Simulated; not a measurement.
Results at the PBE0-D4/def2-TZVP geometry: LUMO energy (PBE/def2-TZVPP) -1.40 eV; HOMO–LUMO gap (PBE/def2-TZVPP) 4.13 eV; HOMO energy (B3LYP/def2-TZVPP) -6.47 eV.

Each molecule was computed in one conformer, which needn't be the lowest.

Problem. Which molecule gave them?
A. `SCc1ccccc1`
B. `C#CCC#N`
C. `CC(O)C(=O)OC(C(F)(F)F)C(F)(F)F`
D. `CCC=O`

Solution. A. The others give `C#CCC#N`: -0.95, 6.34, -8.29; `CCC=O`: -1.89, 3.90, -7.16; `CC(O)C(=O)OC(C(F)(F)F)C(F)(F)F`: -1.86, 4.84, -8.18.

B3LYP here is the variant with VWN-RPA as its local correlation; programs differ in this.

Wall times of runs on species here: PBE0-D4/def2-TZVP vibrational analysis (3 runs), 49 s to 2.5 min each. They ran on 2 to 4 threads of AMD EPYC 7R13 or Arm Neoverse V2 (where recorded), plus one NVIDIA H100 GPU for one of the runs. Some shared hosts and GPUs; development build.
